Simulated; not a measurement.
The numbers below are computed, except where a source is named.
All-electron atom: the francium ion Fr30+ in [Kr] 4d10 4f11. Level of theory: non-relativistic Kohn-Sham, TPSS, spin-polarised, spherical densities, point nucleus; open shells are filled with parallel spins first (spin-orbit coupling, left out, can overturn this in heavy ions); meta-GGA in the generalised Kohn-Sham scheme; relativity is left out, which matters for an element this heavy (a radial shooting solver on a logarithmic mesh with Libxc functionals).

Radial electron density D(r) = 4 pi r^2 rho(r):

| r (bohr) | D(r) (e/bohr) | spin D(r) |
|---|---|---|
| 0.0005785 | 1.802 | -0.0000170 |
| 0.0006575 | 2.296 | -0.0000217 |
| 0.0007532 | 2.964 | -0.0000280 |
| 0.0008561 | 3.761 | -0.0000356 |
| 0.000973 | 4.761 | -0.0000450 |
| 0.001115 | 6.096 | -0.0000576 |
| 0.001267 | 7.669 | -0.0000725 |
| 0.00144 | 9.613 | -0.0000909 |
| 0.00165 | 12.17 | -0.000115 |
| 0.001875 | 15.11 | -0.000143 |
| 0.002131 | 18.67 | -0.000176 |
| 0.002442 | 23.22 | -0.000219 |
| 0.002775 | 28.31 | -0.000267 |
| 0.003154 | 34.24 | -0.000323 |
| 0.003613 | 41.51 | -0.000392 |
| 0.004107 | 49.23 | -0.000465 |
| 0.004668 | 57.72 | -0.000546 |
| 0.005348 | 67.39 | -0.000639 |
| 0.006078 | 76.79 | -0.000733 |
| 0.006908 | 86.09 | -0.000829 |
| 0.007914 | 95.27 | -0.000933 |
| 0.008995 | 102.7 | -0.00103 |
| 0.01022 | 108.3 | -0.00114 |
| 0.01171 | 111.7 | -0.00127 |
| 0.01331 | 112.5 | -0.00144 |
| 0.01513 | 111.0 | -0.00166 |
| 0.01733 | 108.0 | -0.00202 |
| 0.0197 | 105.0 | -0.00250 |
| 0.02239 | 103.6 | -0.00316 |
| 0.02565 | 105.7 | -0.00403 |
| 0.02916 | 112.2 | -0.00488 |
| 0.03314 | 122.8 | -0.00546 |
| 0.03796 | 136.8 | -0.00508 |
| 0.04315 | 149.4 | -0.00259 |
| 0.04904 | 157.7 | 0.00408 |
| 0.05618 | 159.1 | 0.0200 |
| 0.06386 | 153.2 | 0.0509 |
| 0.07258 | 143.7 | 0.110 |
| 0.08315 | 135.4 | 0.231 |
| 0.0945 | 134.2 | 0.436 |
| 0.1074 | 140.0 | 0.786 |
| 0.1231 | 148.6 | 1.39 |
| 0.1399 | 150.9 | 2.25 |
| 0.159 | 141.8 | 3.44 |
| 0.1821 | 121.5 | 5.00 |
| 0.207 | 101.5 | 6.61 |
| 0.2352 | 90.54 | 8.11 |
| 0.2695 | 91.74 | 9.19 |
| 0.3063 | 98.18 | 9.43 |
| 0.3482 | 99.07 | 8.77 |
| 0.3989 | 86.90 | 7.22 |
| 0.4533 | 65.28 | 5.33 |
| 0.5152 | 41.34 | 3.46 |
| 0.5903 | 20.81 | 1.87 |
| 0.6709 | 8.903 | 0.887 |
| 0.7625 | 3.095 | 0.348 |
| 0.8736 | 0.7877 | 0.102 |
| 0.9929 | 0.1682 | 0.0251 |
| 1.128 | 0.02723 | 0.00460 |
| 1.293 | 0.002802 | 0.000528 |
| 1.469 | 0.0002290 | 0.0000464 |

D(r) has 4 maxima, at r = 0.0130, 0.0536, 0.135, 0.332 bohr, and minima at 0.0224, 0.0908, 0.247 bohr, inside which lie 1.92, 11.52, 30.92 electrons.

Time and hardware: the run behind this took 0.18 s (wall time) on one thread (processor not recorded).
